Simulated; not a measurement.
# Abstraction of F: C2H2FI + OH → C2H2I + HOF

Gas-phase species: C2H2FI `F/C=C/I`, singlet; OH, doublet; C2H2I `[H]/[C]=C\I`, doublet; HOF (hypofluorous acid) `OF`, singlet. A radical takes F: the energy is the difference in strength between the C–F bond broken and the O–F bond made.

Shapes, held fixed at every level: PBE0-D4/def2-TZVP. Programs: an electronic-structure code. The zero-point and thermal change to 298 K, harmonic and unscaled (PBE0-D4/def2-TZVP), is -2.9 kJ/mol.

```
                level                    kind  ΔH(298 K) (kJ/mol) core time (sum over the molecules)
        HF/def2-TZVPP            Hartree–Fock              +365.1                                  –
     SPW92/def2-TZVPP                     LDA              +255.5                              5.4 s
 r2SCAN-D4/def2-TZVPP                meta-GGA              +280.5                               19 s
  BHLYP-D4/def2-TZVPP           global hybrid              +325.5                               13 s
   PBE0-D4/def2-TZVPP           global hybrid              +294.3                               11 s
r2SCAN0-D4/def2-TZVPP           global hybrid              +307.4                               19 s
   wB97M-V/def2-TZVPP  range-separated hybrid              +296.4                               36 s
    B2PLYP/def2-TZVPP           double hybrid              +293.8                               18 s
```

B2PLYP/def2-TZVPP gives ΔH(298 K) = +293.8 kJ/mol; the levels span +255.5 to +365.1. The median of the levels is +295.3. No measured value is set beside it here. Spin contamination: C2H2I (⟨S²⟩ up to 0.98). Open shells run unrestricted. For atoms past krypton def2 sets carry core potentials with scalar relativity. Outer-core shells of I are correlated, in sets that cover them unevenly. Core time is wall time times threads, on shared x86 and Arm servers, and rough.

Time and hardware: 36 timed runs behind this (inputs of 2 to 6 atoms) needed 0.25 to 87 s of wall time each (median 1.5 s), on 2 threads of AMD EPYC 7R13 (where recorded). Of these: PBE0-D4/def2-TZVPP single point (4 runs), 0.3 to 2.8 s each; r2SCAN-D4/def2-TZVPP single point (4 runs), 0.71 to 4.7 s each; r2SCAN0-D4/def2-TZVPP single point (4 runs), 0.66 to 4.8 s each; PBE0-D4/def2-TZVP vibrational analysis (4 runs), 2.7 to 81 s each. The times give a sense of scale, and aren't a controlled comparison. Some hosts were shared, so the times are rough. The program was a development build.
